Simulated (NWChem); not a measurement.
Molecule: C₂H₁₀Al₂; SMILES of its parts [AlH2][CH3].[AlH2][CH3]

```xyz
14

Al     0.0000    -1.2861     0.1066
Al     0.0000     1.2861     0.1066
C      1.6795     0.0000    -0.1899
H      2.2047    -0.8523     0.2831
H      2.2047     0.8523     0.2831
H      1.9482     0.0000    -1.2568
H      0.0000    -1.8092     1.6067
H      0.0000    -2.2369    -1.1629
C     -1.6795     0.0000    -0.1899
H     -2.2047     0.8523     0.2831
H     -2.2047    -0.8523     0.2831
H     -1.9482     0.0000    -1.2568
H      0.0000     1.8092     1.6067
H      0.0000     2.2369    -1.1629
```
Atoms are numbered in this order, from 1.

Results from NWChem. Pople sets run with spherical d functions. Structure relaxed at the PBE0/def2-SVP level. Level PBE/6-31G*: energy and gradient; each run changes one setting, and changes count from the defaults (medium grid, exact Coulomb integrals, symmetry on).

```
setting                       size of the energy change (μHa)  largest change of a gradient component (μHa/bohr)  time, defaults = 1 (rough)
----------------------------  -------------------------------  -------------------------------------------------  --------------------------
defaults                                                 < 10                                               < 30                     about 1
Coulomb fitting, Weigend set                              200                                                 60                         0.5
coarse grid                                               100                                                100                     about 1
symmetry off                                             < 10                                        other frame                           3
```
